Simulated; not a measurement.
All-electron atom: Eu III in [Xe] 4f7.

Method: scalar-relativistic Kohn-Sham, BLYP, spin-polarised, spherical densities, finite nucleus; open shells are filled with parallel spins first (spin-orbit coupling, left out, can overturn this in heavy ions); Fermi nuclear charge, rms radius 5.1115 fm; computed with a radial shooting solver on a logarithmic mesh with Libxc functionals.

Energy parts (hartree):
total: -10843.7713
kinetic: 11616.1072
electron-nucleus: -26400.6584
Hartree: 4183.6485
exchange-correlation: -242.8686

Orbitals (lengths in bohr, moments of r in powers of bohr):
1s up: occ. 1; eigenvalue (hartree) -1777.967; <r> 0.02232
1s down: occ. 1; eigenvalue (hartree) -1777.967; <r> 0.02232
2s up: occ. 1; eigenvalue (hartree) -292.3483; <r> 0.09512
2s down: occ. 1; eigenvalue (hartree) -292.3468; <r> 0.09511
2p up: occ. 3; eigenvalue (hartree) -260.5584; <r> 0.08388
2p down: occ. 3; eigenvalue (hartree) -260.5574; <r> 0.08388
3s up: occ. 1; eigenvalue (hartree) -64.70301; <r> 0.2497
3s down: occ. 1; eigenvalue (hartree) -64.61962; <r> 0.2495
3p up: occ. 3; eigenvalue (hartree) -54.80790; <r> 0.2482
3p down: occ. 3; eigenvalue (hartree) -54.72499; <r> 0.2479
3d up: occ. 5; eigenvalue (hartree) -41.55982; <r> 0.2261
3d down: occ. 5; eigenvalue (hartree) -41.49593; <r> 0.2258
4s up: occ. 1; eigenvalue (hartree) -13.28577; <r> 0.5663
4s down: occ. 1; eigenvalue (hartree) -13.07972; <r> 0.5662
4p up: occ. 3; eigenvalue (hartree) -10.03150; <r> 0.5997
4p down: occ. 3; eigenvalue (hartree) -9.82675; <r> 0.5998
4d up: occ. 5; eigenvalue (hartree) -5.49720; <r> 0.6545
4d down: occ. 5; eigenvalue (hartree) -5.29517; <r> 0.6556
5s up: occ. 1; eigenvalue (hartree) -2.17078; <r> 1.371
5s down: occ. 1; eigenvalue (hartree) -2.06087; <r> 1.394
5p up: occ. 3; eigenvalue (hartree) -1.39093; <r> 1.607
5p down: occ. 3; eigenvalue (hartree) -1.30876; <r> 1.647
4f up: occ. 7; eigenvalue (hartree) -0.64024; <r> 0.9390
4f down: occ. 0; eigenvalue (hartree) -0.46922; <r> 1.032

The highest occupied level is 4f up at -17.422 eV. Spin moment in Bohr magnetons: 7. Summed over all electrons, <r^2> = 40.04 bohr^2, which gives a Langevin (diamagnetic) susceptibility term of -31.7 x 10^-6 cm^3/mol. The spin density at the nucleus is 0.54 e/bohr^3 (1s 0.01, 2s -0.79, 3s -13.42, 4s 1.18, 5s 13.55). The electron density at the nucleus is 6.059e+05 e/bohr^3 (large components only). The density falls to 0.001 e/bohr^3 at r = 3.50 bohr. For comparison, the ionisation energy in NIST's Atomic Spectra Database is 24.84 eV (semi-empirical). In exact Kohn-Sham theory the highest level is minus the ionisation energy, but local and semilocal functionals leave it too shallow, through self-interaction and a potential that decays too fast; potentials with the right tail come closer.

Time and hardware: the run behind this needed 0.27 s of wall time on one thread of AMD EPYC 7R43. The host was shared with other jobs.
